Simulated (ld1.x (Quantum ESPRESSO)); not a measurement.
# Configuration tests for No (Z = 102) (ultrasoft)

ld1.x (Quantum ESPRESSO) 7.5 input, shortened:

```
&input
   title='No', zed=102., rel=1, dft='PBE', iswitch=3,
   config='[Rn] 5f13 6d1 7s2 7p0'
 /
 &inputp
   pseudotype=3, tm=.true., lloc=-1, rcloc=2.90,
   nlcc=.true., rcore=0.75
 /
8
6S  1  0   2.00   0.00  1.50  1.65  0.0
7S  2  0   2.00   0.00  1.50  1.65  0.0
6P  2  1   6.00   0.00  2.25  2.60  0.0
7P  3  1   0.00   0.00  2.25  2.60  0.0
6D  3  2   1.00   0.00  3.20  3.60  0.0
6D  3  2   0.00   3.10  3.20  3.60  0.0
5F  4  3  13.00   0.00  0.80  1.10  0.0
5F  4  3   0.00   1.55  0.80  1.10  0.0
 &test
   configts(1)='5f13 6s2 6p6 6d1 7s2 7p0'
 /
```

Energies are relative to the spin-unpolarised reference configuration 5f13 6s2 6p6 6d1 7s2 7p0; without spin polarisation the order of configurations can differ from experiment. The frozen-core shift is the all-electron ΔE with the core orbitals held at their reference shape minus the fully relaxed ΔE.

| valence configuration | charge | ΔE all-electron (eV) | error AE − PS (meV) | frozen-core shift (meV) |
| --- | --- | --- | --- | --- |
| 5f14 6s2 6p6 6d0 7s2 7p0 | 0 | -7.697 | +312 | +99 |
| 5f14 6s2 6p6 6d0 7s1 7p0 | +1 | -0.813 | +1030 | +107 |
| 5f14 6s2 6p6 6d0 7s0 7p0 | +2 | 12.128 | +2511 | +120 |
| 5f13 6s2 6p6 6d0 7s2 7p0 | +1 | 4.580 | -827 | 0.0 |
| 5f14 6s2 6p6 6d0 7s1.5 7p0 | +0.5 | -4.964 | +589 | +102 |

(1) What are ΔE and the potential's error for 5f14 6s2 6p6 6d1 7s1 7p0?

(2) What are ΔE and the potential's error for 5f14 6s2 6p6 6d0 7s1 7p1?

Levels in the configuration 5f14 6s2 6p6 6d0 7s1 7p1:

| level | all-electron (eV) | pseudo (eV) |
| --- | --- | --- |
| 5f | -7.859 | -8.584 |
| 6s | -66.124 | -66.882 |
| 6p | -27.699 | -28.443 |
| 7s | -5.381 | -4.705 |
| 7p | -1.643 | -1.655 |

A Bessel basis up to 400 Ry misses an occupied level by 0.36 Ry, so cutoffs and ghosts were not judged. The potential misses its own reference levels by up to 1.3 eV, so it is not fit for use.

## Answers

(1) ΔE = -3.831 eV all-electron; the error (AE − PS) is +1344 meV.

(2) ΔE = -4.160 eV all-electron; the error (AE − PS) is +922 meV.

The run behind this took 6.8 s (wall time) on one thread (processor not recorded).
